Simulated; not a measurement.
Task: The mean radii <r> (bohr) of the occupied orbitals of an atom or ion are listed with their occupations. Method: scalar-relativistic Kohn-Sham, PBEsol, spin-unpolarised, spherical densities, point nucleus; computed with a radial shooting solver on a logarithmic mesh with Libxc functionals.

orbital  occ.      <r>
1s          2  0.01100
2s          2  0.04619
2p          6  0.04521
3s          2   0.1199
3p          6   0.1279
3d         10   0.1173
4s          2   0.2567
4p          6   0.2836
4d         10   0.2928
4f         14   0.2806
5s          2   0.5142
5p          6   0.5894
5d         10   0.6745
6s          2    1.102
6p          5    1.386
5f         14   0.8905
6d          3    2.011

Name the element and its charge.

Result: Z = 105, dubnium, charge +3: Db3+ in [Hg] 5f14 6p5 6d3. The 1s radius gives Z: for a bare nucleus <r> = (2 gamma + 1)/(2Z) with gamma = sqrt(1 - (Z/c)^2), 0.01088 bohr for Z = 105, and screening makes it slightly larger (0.01100 here). The occupations add up to 102, and the charge is Z minus that.

Run time: the run behind this took 0.23 s (wall time) on one thread (processor not recorded).
